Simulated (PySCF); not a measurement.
# Nuclear repulsion and electron count by hand

System: CS₂, singlet, geometry from GFN2-xTB. Level: MP2/6-31G* (PySCF). Sums are taken with unrounded values, so a last digit can differ.

Coordinates (Å):

```
atom        x        y         z
----  -------  -------  --------
S1    0.00000  0.00000  -1.55012
C2    0.00000  0.00000   0.00000
S3    0.00000  0.00000   1.55012
```

Q: Work out the nuclear repulsion energy and the numbers of alpha and beta electrons.

A: In atomic units each pair adds Z_i Z_j / r_ij, with r in bohr (1 bohr = 0.529177 Å).
| pair | r (Å) | r (bohr) | Z_i Z_j | term (Eh) |
|---|---|---|---|---|
| S1-C2 | 1.5501 | 2.9293 | 96 | 32.7722 |
| S1-S3 | 3.1002 | 5.8586 | 256 | 43.6963 |
| C2-S3 | 1.5501 | 2.9293 | 96 | 32.7722 |
The sum is 109.2407 Eh; PySCF gives 109.2407 Eh. The atomic numbers add up to 38, so at charge +0 there are 38 electrons; multiplicity 1 means 0 unpaired, so 19 alpha and 19 beta.
